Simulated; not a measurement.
Program: an electronic-structure code. Geometries: PBE0-D4/def2-TZVP. ΔE: electronic, gas phase. CBS: MP2 limit from def2 TZ/QZ plus the TZ coupled-cluster correction, frozen cores. This one scheme is used for every species, atoms too. For atomizations the MP2-based limit and the directly extrapolated one differ by several kJ/mol either way, and by 10 to 25 for some Ge, Se and Sn compounds, so smaller differences from it don't rank the levels. No spin–orbit coupling; open shells (•) take unrestricted orbitals. Spin–orbit coupling would lower the free atoms: a little for Al, C, Cl, O, Si. One conformer a species, not always the lowest.

`[SiH3][NH][Al]1[O][CH]1Cl` → Al• + C• + Cl• + 5 H• + N• + O• + Si•  (atomization)

```
                    species  CCSD(T)/CBS(def2) energy (Eh)
`[SiH3][NH][Al]1[O][CH]1Cl`                    -1161.84241
                        Al•                     -241.93820
                         C•                      -37.79194
                        Cl•                     -459.70966
                         H•                       -0.50000
                         N•                      -54.53257
                         O•                      -75.00631
                        Si•                     -288.94402
```

Task: Work out ΔE.

Result: ΔE = 5 × (-0.50000) + (-241.93820) + (-37.79194) + (-459.70966) + (-54.53257) + (-75.00631) + (-288.94402) − (-1161.84241) = 1.41971 Eh = +38.63 eV.

Task: What do rigid-rotor, harmonic-oscillator terms from PBE0-D4/def2-TZVP frequencies (298.15 K, 1 bar) make of the CCSD(T)/CBS value? (An estimate is asked.)

Result: the program gave: ΔZPE = -1.70 eV, ΔH = +37.38 eV, ΔS = 1154 J/(mol·K), ΔG = +33.81 eV. Open shells count their whole term as degenerate. Modes under 50 cm⁻¹ make the entropy rough.

Largest T1 diagnostic among the species: 0.018.

At CCSD(T), def2-SVP lies −3.15 eV from the extrapolated value and def2-TZVPP −1.34 eV: correlation converges slowly with the basis, and small sets miss more of it in the bonded molecule than in its fragments. From PBE to PBE0 (25 % exact exchange), in def2-TZVPP and without D4, ΔE moves by −0.92 eV: exact exchange takes away binding that semilocal exchange gives to molecules. The D4 term adds +0.44 eV with B3LYP and +0.23 eV with PBE0; it sums over pairs of atoms, weighted by their polarisabilities, and B3LYP, whose exchange is more repulsive, gets the larger term.

B3LYP here is the variant with VWN-RPA as its local correlation; programs differ in this.

Wall times of runs on species here (11 atoms): PBE0-D4/def2-TZVPP single point, 2.5 s; CCSD(T)/def2-SVP single point, 3.6 s; PBE0-D4/def2-TZVP relaxation, 37 s; CCSD(T)/def2-TZVPP single point, 70 s; PBE0-D4/def2-TZVP vibrational analysis, 2.1 min. They ran on 4 threads of Intel Xeon 6975P-C. The hosts were shared with other jobs. The program was a development build.
